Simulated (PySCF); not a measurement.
**How methods differ on the interval between two levels of At²⁺**

At²⁺ [Xe] 4f14 5d10 6s2 6p3 [4S3/2, M_J = 3/2] → At²⁺ [Xe] 4f14 5d10 6s1 6p4 [4P5/2, M_J = 5/2], as a difference of total energies. Computed with PySCF 2.14 in x2c-SVPall-2c with one added diffuse shell each of s, p type (8s12p7d2f, 93 functions), with the two-component X2C-1e Hamiltonian. Correlated levels: [Kr] 4d10 4f14 frozen; the 22 highest virtual spinors dropped. "Screened" scales the spin-orbit matrix elements by Boettger's factors to mimic the two-electron term; Breit and QED terms are absent.

| method | interval between two levels (cm⁻¹) |
| --- | --- |
| GHF (spin-free) | 111560 |
| GMP2 (spin-free) | 114430 |
| GHF (screened spin-orbit) | 109910 |
| GMP2 (screened spin-orbit) | 112160 |

The labels give the starting determinants; with spin-orbit coupling the two ends relaxed to ⟨J²⟩ = 3.77, ⟨L²⟩ = 1.48, ⟨S²⟩ = 2.58 and ⟨J²⟩ = 8.76, ⟨L²⟩ = 2.61, ⟨S²⟩ = 3.71.
